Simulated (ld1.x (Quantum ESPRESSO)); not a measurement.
PBEsol PAW dataset for nickel, non-relativistic all-electron reference.

nickel (Ni), PAW, made with ld1.x (Quantum ESPRESSO) 7.5 (PBEsol, non-relativistic). Core [Ne] 3s2, reference 3p6 3d8 4s2 4p0. Waves: 4s (bound): rcut 1.80, rcutus 2.10 bohr; 4s channel at 0.15 Ry: rcut 1.80, rcutus 2.10 bohr; 3p (bound): rcut 1.10, rcutus 1.25 bohr; 4p (bound, empty): rcut 1.10, rcutus 1.25 bohr; 3d (bound): rcut 1.45, rcutus 1.75 bohr; 3d channel at 0.5 Ry: rcut 1.45, rcutus 1.75 bohr. Local part: all-electron potential smoothed inside 1.30 bohr (lloc = -1). Core correction: Bessel-smoothed model core inside 1.20 bohr. Augmentation charge: PSQ, inside the norm-conserving radii.

Estimate the cutoffs (Ry, on a coarse ladder) from which the occupation-weighted sum of valence levels, in a spherical-Bessel basis at the reference potential, stays within 10 and 1 mRy of its value at 400 Ry.

55 Ry and 100 Ry.

Does the potential have ghost states?

Ghost state, extra bound levels that the all-electron valence spectrum of the same l lacks: s at -23.1 eV. A true bound ghost makes a file unfit for plane-wave use.

Is the overlap operator S = 1 + Σ q|β⟩⟨β| positive definite (Bessel basis up to 400 Ry)?

Yes: its lowest eigenvalue is 0.16 (p channel).

Which valence shell sets the plane-wave cutoff?

3p: its level needs 70 Ry to come within 1 mRy, against 35 Ry for 3d.

Its largest configuration-test error is -43 meV (3p6 3d7 4s2 4p0). 2 of 7 tests not solved or not reliable. Not counted: 3p6 3d7 4s0 4p0 (solver errors, printed error -2218 eV); 3p6 3d9 4s0 4p0 (solver errors, printed error -2951 eV).

Cost: the calculation behind this took 2.9 s of wall time on one thread (processor not recorded).
